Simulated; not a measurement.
Energy profile

The step: CH₆OSi ([CH3][SiH2][OH]) + SiH₄ → CH₈Si₂ ([CH3][SiH2][SiH3]) + H₂O; bonds formed: Si1–Si7, O2–H6; bonds broken: Si1–O2, H6–Si7 (atoms numbered as in the saddle structure below).

```
atom    x (Å)    y (Å)    z (Å)
 Si1  -0.7699  -0.3286   0.6632
  O2  -0.3310  -1.8577  -0.2982
  H3  -1.9562   0.4641   0.2535
  H4  -1.3426  -1.2428   1.7142
  C5   0.6215   0.5388   1.5590
  H6   0.1649  -1.2975  -1.0218
 Si7   0.1283   0.7177  -1.7683
  H8   0.1223  -2.6015   0.1325
  H9   0.3172   0.7439   2.5894
 H10   1.4990  -0.1129   1.5995
 H11   0.9150   1.4690   1.0733
 H12   1.4838   0.7253  -2.4193
 H13  -0.8510   0.6940  -2.9030
 H14  -0.0013   2.0880  -1.1741
```

Electronic energies by CCSD(T) at an estimated basis limit (MP2 extrapolated from triple and quadruple zeta, plus CCSD(T) − MP2 in triple zeta), on PBE0-D4/def2-TZVP structures; CH$_{10}$OSi$_{2}$, singlet; no counterpoise correction. Basis: def2-TZVPP and def2-QZVPP; cores frozen in the correlated methods. Extrapolation: Hartree–Fock as exp(−7.88 √X), correlation as X^−2.97.

**Question.** Give the profile in eV, counted from the separated reactants. (To be estimated.)

**Answer.** Computed:
```json
{"point": "separated: CH$_{6}$OSi (linked as [CH3][SiH2][OH]; Si1, O2, H3, H4, C5, H8, H9, H10, H11; singlet) + SiH$_{4}$ (H6, Si7, H12, H13, H14; singlet)", "eV": "0.000"}
{"point": "start structure", "eV": "-0.058"}
{"point": "saddle", "eV": "2.713"}
{"point": "end structure", "eV": "0.814"}
{"point": "separated: CH$_{8}$Si$_{2}$ (linked as [CH3][SiH2][SiH3]; Si1, H3, H4, C5, Si7, H9, H10, H11, H12, H13, H14; singlet) + H$_{2}$O (O2, H6, H8; singlet)", "eV": "0.925"}
```

The T1 diagnostic stays at or below 0.013.

For scale, one of the runs: CCSD(T)/def2-TZVPP, 286 basis functions, launched by `dft run in.yaml --threads 8 --pin off --events-out ev --progress --plain --max-ram 19148MiB`. The run took 63 s on 8 CPU threads of an Intel Xeon Platinum 8259CL (shared host), with 8.3 GiB of host memory at its peak.
